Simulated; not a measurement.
Reactions of C2H7BSi, SMILES `CB1C[SiH2]1`.

Gas-phase electronic energies from the program, PBE0-D4/def2-TZVP geometries. CCSD(T)/CBS adds triple-zeta CCSD(T) − MP2 to the extrapolated MP2 energy (def2 sets, frozen cores). This one scheme is used for every species. Double bonds are as drawn, so ΔE can hold a change between cis and trans. Functionals use def2-TZVPP. Elements past krypton have def2 core potentials. For Br, I, In outer-core shells are correlated without core-valence functions, which leaves a few kJ/mol of doubt a bond. Scalar relativity is left out up to krypton. One conformer a species, not always the lowest.

```tsv
reaction	PBE0-D4 (kcal/mol)
`CB1C[SiH2]1` + `[CH3][InH][PH2]` → `PB1C[SiH2]1` + `[CH3][InH][CH3]`	13.4
`CB1C[SiH2]1` + `C/C=C(\N)F` → `NB1C[SiH2]1` + `C/C=C(/C)F`	-31.7
`CB1C[SiH2]1` + `C1=CCCCC1` → `CC1=CCCCC1` + `B1C[SiH2]1`	8.8
`CB1C[SiH2]1` + `[NH2][Al]([F])[F]` → `C[NH][Al]([F])[F]` + `B1C[SiH2]1`	22.7
`CB1C[SiH2]1` + `FCN[SiH3]` → `B1C[SiH2]1` + `CN([SiH3])CF`	19.4
`CB1C[SiH2]1` + `C/C(Br)=C\F` → `BrB1C[SiH2]1` + `CC(C)=CF`	-23.1
`CB1C[SiH2]1` + `FC(F)=C(F)I` → `IB1C[SiH2]1` + `CC(F)=C(F)F`	-26.1
`CB1C[SiH2]1` + NH₃ → `NB1C[SiH2]1` + CH₄	-30.4
```

Q: Give the CCSD(T)/CBS values in the same order. (An estimate is asked.)

A: The calculation gave: 12.7, -33.3, 7.8, 22.1, 18.2, -23.8, -26.9, -29.6 kcal/mol.

Largest T1 diagnostic: 0.017, for `PB1C[SiH2]1`.

Wall-clock times of runs on species here: PBE0-D4/def2-TZVP vibrational analysis (19 runs), 1.7 s to 4.9 min each. They ran on 2 to 4 threads of various AMD EPYC, Arm Neoverse and Intel Xeon processors (where recorded), plus one NVIDIA H100 GPU for one of the runs. Some shared hosts and GPUs; development build.
